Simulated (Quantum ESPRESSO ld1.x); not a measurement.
Os27+, configuration [Kr] 4d10 4f3 (the NIST ground configuration).

Method: scalar-relativistic Kohn-Sham, PBEsol, spin-unpolarised, spherical densities, point nucleus; computed with ld1.x of Quantum ESPRESSO 7.5.

Energy parts (hartree):
part                      energy
total                 -16912.244
kinetic                18785.623
electron-nucleus      -40253.196
Hartree                 4852.782
exchange-correlation    -297.452

Orbitals (lengths in bohr, moments of r in powers of bohr):
orbital  occ.  eigenvalue (hartree)      <r^2>       <r^4>  <1/r>
1s          2              -2747.03  0.0004334   5.121e-07  90.48
2s          2              -505.776   0.006646  0.00007634  21.17
2p          6              -444.658   0.005537  0.00006075  19.05
3s          2              -143.179    0.04278    0.002747  7.865
3p          6              -125.223    0.04359    0.002965  7.231
3d         10              -105.237    0.03607    0.002270  6.818
4s          2              -53.8896     0.1916     0.05176  3.531
4p          6              -47.6478     0.2106     0.06350  3.253
4d         10              -40.0554     0.2224     0.07386  2.998
4f          3              -31.8892     0.2097     0.07227  2.734

The highest occupied level is 4f at -867.75 eV. For comparison, the ionisation energy in NIST's Atomic Spectra Database is 920 eV (theoretical). In exact Kohn-Sham theory the highest level is minus the ionisation energy, but local and semilocal functionals leave it too shallow, through self-interaction and a potential that decays too fast; potentials with the right tail come closer. Summed over all electrons, <r^2> = 5.255 bohr^2, which gives a Langevin (diamagnetic) susceptibility term of -4.16 x 10^-6 cm^3/mol. The density falls to 0.001 e/bohr^3 at r = 1.26 bohr.

Beside tabulated values, note that spin-unpolarised runs miss the spin-polarisation part of the exchange energy of open shells.

The calculation behind this took 0.74 s of wall time on one thread (processor not recorded).
